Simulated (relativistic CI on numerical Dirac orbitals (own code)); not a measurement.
Slater and spin-orbit integrals, Rn⁵⁹⁺

Method of calculation: Dirac-Coulomb-Breit CI, KLI orbitals optimised for each configuration, QED by a radiative potential, unscaled Slater integrals (own radial code, finite nucleus).

Slater integrals F^k, G^k are unscaled and averaged over j, outside the closed core [Ne]; ζ comes from projecting the Hamiltonian with its Breit term on Σ l·s of the shell.

- 3s2 3p6 3d9: ζ(3d) = 443070 cm⁻¹; <r>(3d) = 0.1445, <r^2>(3d) = 0.02423 (bohr units).
- 3s2 3p5 3d10: ζ(3p) = 3.5362e+06 cm⁻¹; <r>(3p) = 0.1594, <r^2>(3p) = 0.02956 (bohr units).
- 3s2 3p6 3d8 4s: F^2(3d,3d) = 709010, F^4(3d,3d) = 457610, ζ(3d) = 448420, G^2(3d,4s) = 77204 cm⁻¹; <r>(3d) = 0.1438, <r^2>(3d) = 0.02399, <r>(4s) = 0.3088, <r^2>(4s) = 0.1076 (bohr units).

Give the Racah parameters of the d shell in 3s2 3p6 3d8 4s.

B = F²/49 − 5F⁴/441 = 9281 cm⁻¹ and C = 35F⁴/441 = 36318 cm⁻¹.

Averages of the first 10 configurations, taken without configuration mixing, which lowers the lowest level and can move excited configurations by several eV; other configurations of the list can lie among them:

| Configuration | Parity | States | Average energy above the lowest level (eV) |
| --- | --- | --- | --- |
| 3s2 3p6 3d9 | even | 10 | 55.4 |
| 3s2 3p5 3d10 | odd | 6 | 829.3 |
| 3s 3p6 3d10 | even | 2 | 1574.6 |
| 3s2 3p6 3d8 4s | even | 90 | 2472.1 |
| 3s2 3p6 3d8 4p | odd | 270 | 2754.3 |
| 3s2 3p4 3d10 4s | even | 30 | 4007.9 |
| 3s2 3p6 3d8 4d | even | 450 | 3045.3 |
| 3s2 3p4 3d10 4p | odd | 90 | 4290.8 |
| 3s2 3p5 3d9 4s | odd | 120 | 3235.0 |
| 3s2 3p6 3d8 4f | odd | 630 | 3262.5 |

Run time: the calculation behind this took 0.74 s (wall time) on one thread (processor not recorded).
